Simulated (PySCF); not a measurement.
**Frontier orbitals and the lowest excitations**

C₃H₁₀Ge₂.
Atom-mapped SMILES: `[CH2:1]=[CH:2][CH2:3][GeH2:4][GeH3:5]` (hydrogens: H6, H7 on C1; H8 on C2; H9, H10 on C3; H11, H12 on Ge4; H13, H14, H15 on Ge5)

Cartesian coordinates in Å at the PBE0-D3(BJ)/def2-SVP level; atoms count from 1:
```xyz
15
C3H10Ge2 angstrom
C      2.162    0.151   -1.072
C      1.493   -0.092    0.058
C      0.763   -1.350    0.379
Ge    -1.191   -1.151    0.134
Ge    -2.017    0.855    1.216
H      2.651    1.113   -1.248
H      2.247   -0.603   -1.861
H      1.438    0.703    0.813
H      0.928   -1.658    1.424
H      1.085   -2.179   -0.271
H     -1.488   -1.080   -1.378
H     -1.906   -2.390    0.717
H     -1.212    2.086    0.760
H     -1.880    0.733    2.747
H     -3.501    1.091    0.880
```

Method: TDDFT wB97X-D/def2-SVPD, vertical, gas phase, core orbitals frozen in the response (PySCF 2.14.0, density-fitted response routines). The wB97X-D/def2-SVPD calculation is non-relativistic and has no spin–orbit coupling, an omission that weighs most on germanium.

Kohn–Sham orbitals with the atoms that hold most of them (Löwdin shares over 4%, at most four atoms; ? is withheld):

```tsv
orbital	ε (eV)	atoms
HOMO-3	-11.19	Ge5 24%, H15 19%, C3 12%, C2 10%
HOMO-2	-10.99	Ge4 26%, Ge5 17%, H12 15%, H11 15%
HOMO-1	-9.78	?
HOMO	?	?
LUMO	1.63	C1 20%, Ge4 17%, C2 16%, Ge5 13%
LUMO+1	1.66	Ge5 37%, Ge4 16%, H13 11%, H14 9%
LUMO+2	1.91	Ge4 26%, Ge5 16%, C2 9%, C3 9%
```

Q: Give the leading atoms of the HOMO.

A: C1 (bonded to C and 2 H) 32%; C2 (bonded to 2 C and H) 26%; C3 (bonded to C, Ge and 2 H) 15%; Ge4 (bonded to C, Ge and 2 H) 10%. By element: carbon 72%, germanium 10% or more.

Q: Give the leading atoms of the HOMO-1.

A: Ge5 (bonded to Ge and 3 H) 32%; Ge4 (bonded to C, Ge and 2 H) 31%; H12 (bonded to Ge) 6%; H11 (bonded to Ge) 6%. By element: germanium 62%, hydrogen 12% or more.

Q: What is the HOMO energy, and the HOMO–LUMO gap?

A: ε(HOMO) = -8.92 eV; the gap is 10.55 eV (0.3878 hartree).

Q: How does S1 compare with the orbital gap of 10.55 eV?

A: S1 is at 6.74 eV (f = 0.503), 3.81 eV below the gap, made of HOMO→LUMO (73%), HOMO→LUMO+2 (12%). Without the coupling terms of the response equations the lowest excitation would equal the gap.

Q: One configuration dominates each of S1 and S3. Which, and how do the shares of the two leading atoms of either orbital change from the occupied to the empty one?

A: 
- S1 (6.74 eV, f 0.503), HOMO→LUMO (73%): C1 32% → 20%, C2 26% → 16%, Ge4 10% → 17%
- S3 (7.14 eV, f 0.038), HOMO→LUMO+1 (78%): C1 32% → at most 9%, C2 26% → at most 9%, Ge5 at most 10% → 37%, Ge4 10% → 16%

Hardware: an Arm Neoverse V1 with one thread, shared host. Cost: 2.3 min of wall time.

One conformer stands for the species.
